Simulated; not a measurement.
The same ligand exchange along the group Ti, Zr, Hf.

Calculated with an electronic-structure code (gas phase, PBE0-D4/def2-TZVP geometries, no zero-point term in ΔE). CBS: MP2 limit from def2 TZ/QZ plus the TZ coupled-cluster correction, frozen cores. This one scheme is used for every species. Functionals use def2-TZVPP. Elements past krypton have def2 core potentials. For Hf, Ti, Zr outer-core shells are correlated without core-valence functions, which leaves a few kJ/mol of doubt a bond. Scalar relativity is left out up to krypton. Each species was taken in one conformer, which may not be the lowest.

| reaction | CCSD(T)/CBS(def2) (kJ/mol) |
| --- | --- |
| `C[N](C)[Ti]([OH])([N](C)C)[N](C)C` + H–F → `C[N](C)[Ti]([F])([N](C)C)[N](C)C` + H₂O | -58 |
| `C[N](C)[Zr]([OH])([N](C)C)[N](C)C` + H–F → `C[N](C)[Zr]([F])([N](C)C)[N](C)C` + H₂O | -57 |
| `C[N](C)[Hf]([OH])([N](C)C)[N](C)C` + H–F → `C[N](C)[Hf]([F])([N](C)C)[N](C)C` + H₂O | ? |

Problem. Fill in the missing values. (Estimate.)

Solution. Computed: `C[N](C)[Hf]([OH])([N](C)C)[N](C)C` + H–F → `C[N](C)[Hf]([F])([N](C)C)[N](C)C` + H₂O: -56.3 kJ/mol.

Largest T1 diagnostic: 0.022, for `C[N](C)[Ti]([OH])([N](C)C)[N](C)C`.

Wall times of runs on species here (2 to 30 atoms): PBE0-D4/def2-TZVP vibrational analysis (2 runs), 0.8 to 1.2 s each on 2 threads; CCSD(T)/def2-TZVPP single point (8 runs), 0.25 s to 3.2 min each on 2 to 11 threads, plus one NVIDIA H100 GPU for 6 of the runs. The processor was AMD EPYC 7R13 (where recorded). Some hosts were shared with other jobs. The program was a development build.
